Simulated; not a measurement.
The numbers below are computed, except where a source is named.
The nuclear charge of the bismuth ion Bi2+ is varied continuously with 81 electrons held in [Hg] 6p1. Level of theory: scalar-relativistic Kohn-Sham, PBE, spin-polarised, spherical densities, point nucleus; open shells are filled with parallel spins first (spin-orbit coupling, left out, can overturn this in heavy ions) (a radial shooting solver on a logarithmic mesh with Libxc functionals). By the Hellmann-Feynman theorem dE/dZ = E(electron-nucleus)/Z, the electronic potential at the nucleus. The scalar-relativistic energy here is not variational (the density holds large components alone), so the two differ by a part that grows with Z.

Z      E (hartree)  E(electron-nucleus)/Z (hartree)  HOMO  e(HOMO) (eV)  <r> HOMO (bohr)
82     -20881.6732                         -635.649    6p       -10.195            3.004
82.25  -21042.5581                         -638.707    6p       -12.395            2.887
82.5   -21204.2278                         -641.770    6p       -14.698            2.786
82.75  -21366.6839                         -644.840    6p       -17.098            2.696
83     -21529.9281                         -647.915    6p       -19.591            2.616
83.25  -21693.9623                         -650.998    6p       -22.172            2.544
83.5   -21858.7883                         -654.086    6p       -24.840            2.478
83.75  -22024.4081                         -657.182    6p       -27.591            2.417
84     -22190.8235                         -660.285    6p       -30.423            2.361

The central difference of E at Z = 83 is -654.557 hartree, to compare with the third column; the second derivative is -12.6 hartree.

Run times: 9 timed runs behind this needed 0.3 to 0.32 s of wall time each (median 0.32 s), on one thread (processor not recorded).
